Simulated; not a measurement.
Reaction (substitution at a C–Sn bond): `C=[CH][Sn]([F])([F])[F]` + `OBO` → `C=COBO` + `[F][SnH]([F])[F]`

Calculated with an electronic-structure code (gas phase, PBE0-D4/def2-TZVP geometries, no zero-point term in ΔE). CBS: MP2 limit from def2 TZ/QZ plus the TZ coupled-cluster correction, frozen cores. This one scheme is used for every species. Functionals use def2-TZVPP. B3LYP here is the variant with VWN-RPA as its local correlation; programs differ in this. Elements past krypton have def2 core potentials. For Sn outer-core shells are correlated without core-valence functions, which leaves a few kJ/mol of doubt a bond. One conformer a species, not always the lowest.

| level | ΔE (kcal/mol) | difference from CCSD(T)/CBS |
| --- | --- | --- |
| PBE-D4 | 15.4 | -3.4 |
| PBE0-D4 | 15.6 | -3.2 |
| ωB97X-V | 15.4 | -3.4 |
| ωB97M-V | 16.1 | -2.7 |
| B2PLYP | 16.6 | -2.2 |
| PBE | 15.0 | -3.8 |
| r2SCAN | 15.3 | -3.5 |
| PBE0 | 15.3 | -3.5 |
| B3LYP | 15.2 | -3.6 |
| HF/def2-TZVPP | 15.0 | -3.8 |
| SCS-MP2/def2-TZVPP | 18.3 | -0.5 |
| HF/def2-QZVPP | 14.7 | -4.1 |
| MP2/def2-QZVPP | 19.8 | 1.0 |
| SCS-MP2/def2-QZVPP | 18.7 | -0.1 |
| HF/CBS(def2) | 14.7 | -4.1 |
| CCSD/CBS(def2) | 18.5 | -0.3 |
| CCSD(T)/CBS | 18.8 | 0 |

Largest T1 diagnostic among the species: 0.015.

In def2-TZVPP, CCSD(T) changes the Hartree–Fock value by +2.9 kcal/mol (the triples alone add +0.2 kcal/mol) and MP2 changes it by +4.4 kcal/mol.

CCSD(T)/CBS has its own doubt, a few kJ/mol and more with outer-core shells, so smaller differences from it don't rank the levels.

Wall times of runs on species here (5 to 10 atoms): PBE-D4/def2-TZVPP single point (4 runs), 1.2 to 3.1 s each; B97M-V/def2-TZVPP single point (3 runs), 3.7 to 12 s each; MP2/def2-QZVPP single point (3 runs), 6 to 28 s each; PBE0-D4/def2-TZVP vibrational analysis (3 runs), 41 s to 2.9 min each. They ran on 2 to 4 threads of AMD EPYC 7R13 or Arm Neoverse V2 (where recorded). Some hosts were shared, and the program was a development build.
